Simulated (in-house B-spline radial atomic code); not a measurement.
Whole-atom quantities along the 69-electron series, configuration 1s2 2s2 2p6 3s2 3p6 3d10 4s2 4p6 4d10 4f14 5s2 5p6 5d3/2(1). Breit and QED terms are first order and not part of the total energy; the density at the nucleus is averaged over the nuclear charge. Computed with an all-electron radial atomic-structure program (B-spline basis): Dirac-Hartree-Fock, jj configuration that fills j = l - 1/2 first, finite nuclei.

| ion | Z | E/Z² (Eh) | Σ<r²> (bohr²) | n(0)/Z³ (bohr⁻³) | Lamb diamagnetic shielding (ppm) | repulsion over attraction | Breit energy (eV) | self-energy (eV) | vacuum polarisation (eV) |
| --- | --- | --- | --- | --- | --- | --- | --- | --- | --- |
| Rn17+ | 86 | -3.1783 | 12.706 | 5.2745 | 12176.7 | 0.12937 | 779.34 | 693.24 | -148.98 |
| Fr18+ | 87 | ? | ? | ? | ? | ? | ? | ? | ? |
| Ra19+ | 88 | -3.2159 | 11.548 | 5.776 | 12636.7 | 0.12655 | 846.11 | 762.86 | -169.07 |
| Ac20+ | 89 | -3.2348 | 11.03 | 6.0863 | 12872.1 | 0.12515 | 881.16 | 800.03 | -180.17 |
| Th21+ | 90 | -3.2536 | 10.548 | 6.3189 | 13110.2 | 0.12375 | 917.26 | 838.85 | -191.75 |
| Pa22+ | 91 | ? | ? | ? | ? | ? | ? | ? | ? |
| U23+ | 92 | -3.2913 | 9.6774 | 6.9204 | 13598.5 | 0.12096 | 993.04 | 921.85 | -217.42 |
| Np24+ | 93 | -3.3104 | 9.283 | 7.3567 | 13849.8 | 0.11956 | 1032.84 | 966.29 | -231.84 |
| Pu25+ | 94 | ? | ? | ? | ? | ? | ? | ? | ? |
| Am26+ | 95 | -3.3484 | 8.5644 | 8.01 | 14362.6 | 0.1168 | 1116.06 | 1061.37 | -262.67 |
| Cm27+ | 96 | -3.3677 | 8.2363 | 8.515 | 14627.5 | 0.11542 | 1159.78 | 1112.25 | -280.12 |
| Bk28+ | 97 | -3.3869 | 7.9268 | 8.9736 | 14896.7 | 0.11404 | 1204.83 | 1165.41 | -298.47 |
| Cf29+ | 98 | -3.4063 | 7.6344 | 9.4331 | 15170.8 | 0.11267 | 1251.3 | 1220.95 | -317.96 |
| Es30+ | 99 | -3.4258 | 7.3577 | 9.9458 | 15450.7 | 0.1113 | 1299.27 | 1279 | -338.85 |
| Fm31+ | 100 | -3.4454 | 7.0958 | 10.459 | 15735.9 | 0.10994 | 1348.75 | 1339.7 | -361.03 |
| Md32+ | 101 | -3.4652 | 6.8473 | 11.041 | 16027.7 | 0.10857 | 1399.85 | 1403.27 | -384.88 |
| No33+ | 102 | -3.4851 | 6.6114 | 11.663 | 16326 | 0.10721 | 1452.59 | 1469.88 | -410.39 |
| Lr34+ | 103 | -3.5052 | 6.3873 | 12.265 | 16630.3 | 0.10586 | 1506.98 | 1539.7 | -437.39 |

Q: Fill in the row of Fr18+.

A: E/Z² (Eh): -3.1971; Σ<r²> (bohr²): 12.105; n(0)/Z³ (bohr⁻³): 5.5235; Lamb diamagnetic shielding (ppm): 12405.1; repulsion over attraction: 0.12796; Breit energy (eV): 812.2; self-energy (eV): 727.29; vacuum polarisation (eV): -158.73.

Q: Fill in the row of Pa22+.

A: E/Z² (Eh): -3.2725; Σ<r²> (bohr²): 10.098; n(0)/Z³ (bohr⁻³): 6.6887; Lamb diamagnetic shielding (ppm): 13353.1; repulsion over attraction: 0.12235; Breit energy (eV): 954.61; self-energy (eV): 879.45; vacuum polarisation (eV): -204.4.

Q: Fill in the row of Pu25+.

A: E/Z² (Eh): -3.3293; Σ<r²> (bohr²): 8.9127; n(0)/Z³ (bohr⁻³): 7.6201; Lamb diamagnetic shielding (ppm): 14103.4; repulsion over attraction: 0.11819; Breit energy (eV): 1073.75; self-energy (eV): 1012.75; vacuum polarisation (eV): -246.61.

Q: With what power of Z does the column «Σ<r²> (bohr²)» change over this range?

A: A fit of the logarithm of its size against log Z from Z = 86 to 103 has slope -3.80. Unscreened non-relativistic hydrogenic orbitals would give -2.

Time and hardware: 18 timed runs behind this took 0.69 to 1.2 s of wall time each (median 1.1 s), on one thread (processor not recorded).
